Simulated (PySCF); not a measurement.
Finite-field polarisability of Te²⁺ (tellurium, charge +2)

[Kr] 4d10 5s2 5p2, high-spin 3P determinant. All numbers are calculated (PySCF 2.14, the spin-free X2C one-electron Hamiltonian (Gaussian nucleus), in x2c-TZVPPall with one added diffuse shell each of s, p, d, f type (9s7p5d3f, 76 functions)). Frozen: [Kr] 4d10. Energy changes in a uniform field (μhartree):

```
axis  F (au)        HF       MP2      CCSD   CCSD(T)
   x  0.0036  -100.674   -99.097   -98.928   -98.888
   x  0.0072  -402.723  -396.417  -395.740  -395.580
   y  0.0036  -100.737   -99.734   -99.723   -99.709
   y  0.0072  -403.023  -399.014  -398.965  -398.910
```

By symmetry the remaining axis equals y.

(1) Derive α along x at CCSD(T) from the two fields.

(2) And the mean polarisability at each level?

Results:

(1) With ΔE = −αF²/2 − γF⁴/24, α = −(16 ΔE(F) − ΔE(2F))/(6F²) = 15.26 bohr³.

(2) The components xx, yy, zz at CCSD(T) are 15.26, 15.39, 15.39, the third axis being equal by symmetry to one of the two computed. Means: HF 15.54, MP2 15.36, CCSD 15.35, CCSD(T) 15.34 bohr³.
